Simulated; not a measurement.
Polarisability of the rutherfordium ion Rf5+, [Rn] 5f13, at imaginary frequency. All-electron calculation, scalar-relativistic Kohn-Sham, LB94 model potential, spin-unpolarised, spherical densities, finite nucleus; Fermi nuclear charge, rms radius 5.95 fm (estimated from 0.836 A^(1/3) + 0.57 fm). Program: a radial shooting solver on a logarithmic mesh with Libxc functionals. Response by self-consistent Sternheimer equations with the Hartree and adiabatic LDA kernel, the relativistic mass of each level held fixed and spin-orbit coupling left out.

w (hartree)  alpha1(iw) (bohr^3)
0.00266                    3.732
0.0143                     3.732
0.0360                     3.731
0.0697                     3.727
0.118                      3.716
0.186                      3.693
0.280                      3.644
0.413                      3.547
0.605                      3.366
0.892                      3.043
1.35                       2.527
2.12                       1.832
3.59                       1.088
6.94                      0.4701
17.5                      0.1123

Static values: alpha1 = 3.732 bohr^3 (0.5531 angstrom^3; uncoupled 7.382). C6 = 22.46, triple-dipole C9 = 58.96 atomic units. One-pole (London) frequency 4 C6 / (3 alpha1^2) = 2.150 hartree, against 3.130 for minus the highest occupied eigenvalue.

Run time: the run behind this took 1.1 s on one thread (processor not recorded).
